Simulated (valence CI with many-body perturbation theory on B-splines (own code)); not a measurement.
Level structure of Hs IV

Calculated by relativistic CI+MBPT: five valence electrons over a frozen Dirac-Fock core [Rn] 5f14, radial functions for each j: 7 s, 7 p, 8 d, 6 f, 4 g, 1 h, with the one-electron correlation potential Σ1, the two-electron term Σ2, the three-electron term Σ3, Breit, model QED; selected CI, second order for the rest, scaled by the run's own slope (own B-spline code, finite nucleus).

No measured spectrum was set against this ion. As an estimate, terms of the open shell hold to 2 to 4 % of their energy, and close levels can change places; different configurations can be misplaced against each other by 1,000 to 8,000 cm⁻¹. Among the levels kept, up to 2500 cm⁻¹ of a level comes from second order outside the variational space, and about a tenth of that is noise between levels of different J, which matters for small intervals.

Levels 136 to 180 of 212, with energies above the lowest level, (6d3/2^4 7s) J=1/2. "Leading %" is the weight of the configuration and term that name the level; weights of strongly mixed levels are sums over their largest components and can fall short. In the jj column 3d3/2^4 stands for four electrons in 3d with j = 3/2.

| No. | Configuration | Term | J | E (eV) | Leading % | g | Leading jj |
| --- | --- | --- | --- | --- | --- | --- | --- |
| 136 | 6d⁴7p | ⁴I° | 9/2 | 12.060 | 35 | 0.987 | 6d3/2^2 6d5/2^2 7p1/2 (69 %) |
| 137 | 6d⁴7p | ⁶P° | 7/2 | 12.169 | 14 | 1.138 | 6d3/2^2 6d5/2^2 7p1/2 (68 %) |
| 138 | 6d⁴7p | ⁴G° | 5/2 | 12.232 | 12 | 1.108 | 6d3/2^2 6d5/2 7s 7p1/2 (39 %) |
| 139 | 6d³7s7p | ⁶D° | 1/2 | 12.307 | 28 | 2.174 | 6d3/2^2 6d5/2^2 7p1/2 (39 %) |
| 140 | 6d⁴7p | ⁴D° | 3/2 | 12.328 | 24 | 1.255 | 6d3/2^2 6d5/2^2 7p1/2 (46 %) |
| 141 | 6d⁴7p | ⁴H° | 11/2 | 12.411 | 20 | 1.137 | 6d3/2^2 6d5/2^2 7p1/2 (60 %) |
| 142 | 6d³7s7p | ⁴G° | 5/2 | 12.452 | 8 | 1.034 | 6d3/2^2 6d5/2^2 7p1/2 (46 %) |
| 143 | 6d³7s7p | ⁶F° | 3/2 | 12.550 | 12 | 1.361 | 6d3/2^2 6d5/2 7s 7p1/2 (33 %) |
| 144 | 6d³7s7p | ⁶D° | 7/2 | 12.598 | 17 | 1.277 | 6d3/2^2 6d5/2 7s 7p1/2 (44 %) |
| 145 | 6d⁵ | ²P | 1/2 | 12.605 | 29 | 1.101 | 6d3/2 6d5/2^4 (30 %) |
| 146 | 6d⁴7p | ⁴F° | 5/2 | 12.749 | 9 | 1.157 | 6d3/2^2 6d5/2^2 7p1/2 (54 %) |
| 147 | 6d³7s7p | ⁴I° | 9/2 | 12.780 | 15 | 1.078 | 6d3/2^2 6d5/2 7s 7p1/2 (44 %) |
| 148 | 6d³7s7p | ⁶D° | 5/2 | 12.785 | 18 | 1.117 | 6d3/2^2 6d5/2 7s 7p1/2 (36 %) |
| 149 | 6d⁴7s | ²D | 5/2 | 12.801 | 52 | 1.186 | 6d3/2 6d5/2^3 7s (31 %) |
| 150 | 6d⁴7p | ⁴I° | 11/2 | 12.839 | 15 | 1.101 | 6d3/2^2 6d5/2 7s 7p1/2 (54 %) |
| 151 | 6d⁴7p | ⁴S° | 3/2 | 12.923 | 10 | 1.303 | 6d3/2^4 7p3/2 (40 %) |
| 152 | 6d⁴7p | ²I° | 13/2 | 12.940 | 35 | 1.075 | 6d3/2^2 6d5/2^2 7p1/2 (88 %) |
| 153 | 6d⁴7p | ²H° | 9/2 | 12.974 | 11 | 1.067 | 6d3/2^2 6d5/2^2 7p1/2 (54 %) |
| 154 | 6d⁴7p | ²G° | 7/2 | 13.080 | 8 | 1.137 | 6d3/2^2 6d5/2^2 7p1/2 (40 %) |
| 155 | 6d⁵ | ²D | 3/2 | 13.156 | 32 | 1.016 | 6d3/2 6d5/2^4 (40 %) |
| 156 | 6d²7s²7p | ⁴F° | 3/2 | 13.354 | 7 | 1.196 | 6d3/2^2 6d5/2 7s 7p1/2 (26 %) |
| 157 | 6d³7s7p | ⁶D° | 9/2 | 13.412 | 18 | 1.289 | 6d3/2^2 6d5/2 7s 7p1/2 (48 %) |
| 158 | 6d⁴7p | ²F° | 7/2 | 13.447 | 20 | 1.099 | 6d3/2^2 6d5/2^2 7p1/2 (57 %) |
| 159 | 6d³7s7p | ⁴D° | 1/2 | 13.453 | 34 | 0.651 | 6d3/2^2 6d5/2 7s 7p1/2 (46 %) |
| 160 | 6d³7s7p | ⁶P° | 3/2 | 13.511 | 21 | 1.268 | 6d3/2^2 6d5/2 7s 7p1/2 (47 %) |
| 161 | 6d³7s7p | ⁴G° | 5/2 | 13.534 | 22 | 1.017 | 6d3/2^2 6d5/2 7s 7p1/2 (36 %) |
| 162 | 6d⁴7p | ²H° | 11/2 | 13.614 | 32 | 1.128 | 6d3/2^2 6d5/2^2 7p1/2 (83 %) |
| 163 | 6d⁴7p | ⁴D° | 5/2 | 13.621 | 16 | 1.246 | 6d3/2^2 6d5/2^2 7p1/2 (41 %) |
| 164 | 6d⁴7p | ⁴H° | 9/2 | 13.665 | 25 | 1.002 | 6d3/2^2 6d5/2^2 7p1/2 (60 %) |
| 165 | 6d⁴7p | ⁴H° | 7/2 | 13.720 | 12 | 1.071 | 6d3/2^2 6d5/2^2 7p1/2 (35 %) |
| 166 | 6d³7s7p | ⁶P° | 3/2 | 13.742 | 14 | 1.319 | 6d3/2^2 6d5/2 7s 7p1/2 (31 %) |
| 167 | 6d³7s7p | ⁶P° | 5/2 | 13.750 | 23 | 1.497 | 6d3/2^2 6d5/2 7s 7p1/2 (35 %) |
| 168 | 6d³7s² | ²D | 3/2 | 13.753 | 55 | 0.885 | 6d5/2^3 7s^2 (32 %) |
| 169 | 6d³7s7p | ⁴H° | 7/2 | 13.835 | 17 | 1.108 | 6d3/2^2 6d5/2 7s 7p1/2 (32 %) |
| 170 | 6d³7s² | ²D | 5/2 | 13.908 | 54 | 1.158 | 6d5/2^3 7s^2 (63 %) |
| 171 | 6d⁴7p | ⁶P° | 3/2 | 14.073 | 9 | 1.215 | 6d3/2^2 6d5/2^2 7p1/2 (24 %) |
| 172 | 6d³7s7p | ⁴G° | 5/2 | 14.137 | 15 | 1.137 | 6d3/2^2 6d5/2 7s 7p1/2 (32 %) |
| 173 | 6d⁴7p | ⁶P° | 7/2 | 14.144 | 11 | 1.251 | 6d3/2 6d5/2^3 7p1/2 (34 %) |
| 174 | 6d⁴7p | ⁶F° | 7/2 | 14.146 | 14 | 1.138 | 6d3/2 6d5/2^3 7p1/2 (35 %) |
| 175 | 6d⁴7p | ⁴D° | 1/2 | 14.203 | 18 | 1.221 | 6d3/2^3 6d5/2 7p3/2 (32 %) |
| 176 | 6d⁴7p | ⁶P° | 5/2 | 14.208 | 10 | 1.351 | 6d3/2^3 6d5/2 7p3/2 (51 %) |
| 177 | 6d³7s7p | ⁶G° | 9/2 | 14.224 | 10 | 1.158 | 6d3/2 6d5/2^2 7s 7p1/2 (49 %) |
| 178 | 6d³7s7p | ⁶D° | 1/2 | 14.252 | 19 | 1.721 | 6d3/2^3 7s 7p3/2 (42 %) |
| 179 | 6d⁴7p | ⁴F° | 3/2 | 14.294 | 20 | 1.269 | 6d3/2^3 6d5/2 7p3/2 (58 %) |
| 180 | 6d⁴7s | ²S | 1/2 | 14.323 | 63 | 1.782 | 6d5/2^4 7s (61 %) |

Where two levels of one J and parity lie close, their mixing, g and order are uncertain.

The run behind this needed 15 min of wall time on one thread of Intel Xeon at 2.3 GHz. The host was shared, so the time is rough.
